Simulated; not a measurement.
Reactions of C2H7BO2 (`CCB(O)O`).

Computed with an electronic-structure code on PBE0-D4/def2-TZVP structures; ΔE is electronic, products minus reactants. CCSD(T)/CBS is the MP2 limit (def2-TZVPP, def2-QZVPP) plus CCSD(T) − MP2 in def2-TZVPP, frozen cores. This one scheme is used for every species. DFT in def2-TZVPP. def2 core potentials past Kr. For Br, Sn outer-core shells are correlated without core-valence functions, which leaves a few kJ/mol of doubt a bond. Scalar relativity is left out up to krypton. One conformer a species, not always the lowest.

```json
{"reaction": "`CCB(O)O` + `FC1(S)CO1` → `CSC1(F)CO1` + `CB(O)O`", "CCSD(T)/CBS(def2) (kJ/mol)": "0"}
{"reaction": "`CCB(O)O` + H₂S → `CCB(O)S` + H₂O", "CCSD(T)/CBS(def2) (kJ/mol)": "60"}
{"reaction": "`CCB(O)O` + HBr → `CCB(O)Br` + H₂O", "CCSD(T)/CBS(def2) (kJ/mol)": "47"}
{"reaction": "`CCB(O)O` → `OBO` + `C=C`", "CCSD(T)/CBS(def2) (kJ/mol)": "144"}
{"reaction": "`CCB(O)O` + `[OH][Sn]([OH])([F])[Cl]` → `C[O][Sn]([OH])([F])[Cl]` + `CB(O)O`", "CCSD(T)/CBS(def2) (kJ/mol)": "?"}
{"reaction": "`CCB(O)O` + `CF` → `OB(O)CF` + `CC`", "CCSD(T)/CBS(def2) (kJ/mol)": "?"}
{"reaction": "`CCB(O)O` + NH₃ → `CCB(N)O` + H₂O", "CCSD(T)/CBS(def2) (kJ/mol)": "31"}
{"reaction": "`CCB(O)O` → `OBCCO`", "CCSD(T)/CBS(def2) (kJ/mol)": "219"}
{"reaction": "`CCB(O)O` + CH₃OH → `CCB(O)OC` + H₂O", "CCSD(T)/CBS(def2) (kJ/mol)": "-5"}
{"reaction": "`CCB(O)O` + NH₃ → `NCB(O)O` + CH₄", "CCSD(T)/CBS(def2) (kJ/mol)": "?"}
```

(1) Fill in the missing values. (Best estimate.)

Largest T1 diagnostic: 0.014, for `[OH][Sn]([OH])([F])[Cl]`.

Answers

(1) The program gave: `CCB(O)O` + `[OH][Sn]([OH])([F])[Cl]` → `C[O][Sn]([OH])([F])[Cl]` + `CB(O)O`: +60.2 kJ/mol; `CCB(O)O` + `CF` → `OB(O)CF` + `CC`: +18.8 kJ/mol; `CCB(O)O` + NH₃ → `NCB(O)O` + CH₄: +22.0 kJ/mol.

Wall-clock times of runs on species here (2 to 15 atoms): PBE0-D4/def2-TZVPP single point (23 runs), 0.2 to 4.9 s each on 2 to 4 threads, plus one NVIDIA H100 GPU for 2 of the runs; PBE0-D4/def2-TZVP vibrational analysis (18 runs), 0.8 s to 4.5 min each on 2 to 4 threads. They ran on various AMD EPYC, Arm Neoverse and Intel Xeon processors (where recorded). Some hosts and some GPUs were shared, so the times are rough. The program was a development build.
